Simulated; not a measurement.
Values are calculated unless marked as measured or tabulated.
Cr2+, configuration [Ar] 3d4. Level of theory: non-relativistic Kohn-Sham, r2SCAN, spin-polarised, spherical densities, point nucleus; open shells are filled with parallel spins first; meta-GGA in the generalised Kohn-Sham scheme (a radial shooting solver on a logarithmic mesh with Libxc functionals).

Normalised radial functions P(r) = r R(r), r in bohr:

r	2p down
0.00303	0.0037
0.003417	0.0047
0.003883	0.0061
0.004378	0.0077
0.004936	0.0097
0.005566	0.0122
0.006326	0.0156
0.007132	0.0197
0.008042	0.0247
0.00914	0.0315
0.01031	0.0395
0.01162	0.0495
0.01321	0.0627
0.01489	0.0781
0.01679	0.0971
0.01893	0.1204
0.02151	0.1509
0.02426	0.1857
0.02735	0.2277
0.03108	0.2817
0.03505	0.3420
0.03951	0.4129
0.04491	0.5014
0.05063	0.5971
0.05709	0.7055
0.06437	0.8263
0.07316	0.9676
0.08249	1.1097
0.093	1.2577
0.1057	1.4164
0.1192	1.5592
0.1344	1.6884
0.1527	1.8015
0.1722	1.8745
0.1942	1.9068
0.2189	1.8916
0.2488	1.8189
0.2805	1.6984
0.3163	1.5324
0.3595	1.3168
0.4053	1.0935
0.457	0.8664
0.5194	0.6383
0.5856	0.4524
0.6603	0.3028
0.7444	0.1899
0.8461	0.1060
0.954	0.0561
1.076	0.0270
1.222	0.0111
1.378	0.0043
1.554	0.0015
1.766	0.0004
1.991	0.0001
2.245	0.0000
2.532	0.0000
2.877	0.0000
3.244	0.0000
3.658	0.0000
4.157	0.0000
4.687	0.0000

2p down: eigenvalue -584.33 eV, 0 radial nodes, <r> = 0.260 bohr, 90 % of the charge inside 0.426 bohr.

Run time: the calculation behind this took 0.11 s (wall time) on one thread of Arm Neoverse V2. The host was shared with other jobs, which can slow a run.
